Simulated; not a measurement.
Ga+, configuration [Ar] 3d10 4s2.

Method: Dirac Kohn-Sham, PW91, spin-unpolarised, spherical densities, finite nucleus; Fermi nuclear charge, rms radius 3.9973 fm; computed with a radial shooting solver on a logarithmic mesh with Libxc functionals.

Energy parts (hartree):
| part | energy |
|---|---|
| total | -1944.24805 |
| kinetic | 1982.83340 |
| electron-nucleus | -4681.78995 |
| Hartree | 830.52563 |
| exchange-correlation | -75.81713 |

Orbitals (lengths in bohr, moments of r in powers of bohr; <r^-3> diverges for s and p1/2):
orbital  occ.  eigenvalue (hartree)  <r^-3>  small-component weight
1s1/2       2             -376.2139       -                1.25e-02
2s1/2       2             -46.68595       -                2.41e-03
2p1/2       2             -41.37148       -                2.40e-03
2p3/2       4             -40.35446   861.1                2.36e-03
3s1/2       2              -5.74699       -                5.45e-04
3p1/2       2              -4.02929       -                4.95e-04
3p3/2       4              -3.89585   113.8                4.83e-04
3d3/2       4              -1.02189   11.95                3.47e-04
3d5/2       6              -1.00487   11.61                3.44e-04
4s1/2       2              -0.60360       -                5.76e-05
4p1/2       0              -0.34032       -                3.48e-05
4p3/2       0              -0.33405   5.395                3.39e-05

The highest occupied level is 4s1/2 at -16.425 eV. Summed over all electrons, <r^2> = 24.43 bohr^2, which gives a Langevin (diamagnetic) susceptibility term of -19.3 x 10^-6 cm^3/mol.

Run time: the run behind this took 0.1 s on one thread (processor not recorded).
